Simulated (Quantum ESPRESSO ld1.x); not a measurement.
All-electron atom: Pa42+ in [Kr] 4d10 4f3.

All-electron calculation, scalar-relativistic Kohn-Sham, LDA (Slater exchange, VWN5 correlation), spin-polarised, spherical densities, point nucleus; open shells are filled with parallel spins first. Program: ld1.x of Quantum ESPRESSO 7.5.

Energy parts (eV):
| part | energy |
|---|---|
| total | -710798.0 |
| kinetic | 837783.6 |
| electron-nucleus | -1709113.3 |
| Hartree | 170758.4 |
| exchange-correlation | -10226.7 |

Orbitals (lengths in bohr, moments of r in powers of bohr; r(max) is where P^2 peaks):
| orbital | occ. | eigenvalue (eV) | <r^4> | r(max) |
|---|---|---|---|---|
| 1s down | 1 | -114745 | 2.072e-07 | 0.0083 |
| 1s up | 1 | -114745 | 2.072e-07 | 0.0083 |
| 2s up | 1 | -22808.1 | 0.00002854 | 0.049 |
| 2s down | 1 | -22807.8 | 0.00002854 | 0.049 |
| 2p up | 3 | -19309.5 | 0.00002575 | 0.042 |
| 2p down | 3 | -19309.2 | 0.00002574 | 0.042 |
| 3s up | 1 | -7043.85 | 0.0009863 | 0.139 |
| 3s down | 1 | -7038.72 | 0.0009846 | 0.139 |
| 3p up | 3 | -6067.38 | 0.001156 | 0.141 |
| 3p down | 3 | -6062.03 | 0.001154 | 0.141 |
| 3d up | 5 | -5216.18 | 0.0008808 | 0.116 |
| 3d down | 5 | -5211.95 | 0.0008783 | 0.116 |
| 4s up | 1 | -2937.19 | 0.01648 | 0.301 |
| 4s down | 1 | -2930.32 | 0.01652 | 0.301 |
| 4p up | 3 | -2594.93 | 0.02105 | 0.319 |
| 4p down | 3 | -2588.54 | 0.02112 | 0.319 |
| 4d up | 5 | -2262.45 | 0.02291 | 0.316 |
| 4d down | 5 | -2256.10 | 0.02301 | 0.316 |
| 4f up | 3 | -1940.16 | 0.01841 | 0.263 |
| 4f down | 0 | -1932.67 | 0.01855 | 0.263 |

The highest occupied level is 4f up at -1940.2 eV. Summed over all electrons, <r^2> = 2.990 bohr^2, which gives a Langevin (diamagnetic) susceptibility term of -2.37 x 10^-6 cm^3/mol. For comparison, the ionisation energy in NIST's Atomic Spectra Database is 1980 eV (theoretical). In exact Kohn-Sham theory the highest level is minus the ionisation energy, but local and semilocal functionals leave it too shallow, through self-interaction and a potential that decays too fast; potentials with the right tail come closer. The density falls to 0.001 e/bohr^3 at r = 0.96 bohr.

Beside tabulated values, note that scalar-relativistic runs lack spin-orbit coupling.

Time and hardware: the run behind this needed 0.86 s on one thread (processor not recorded).
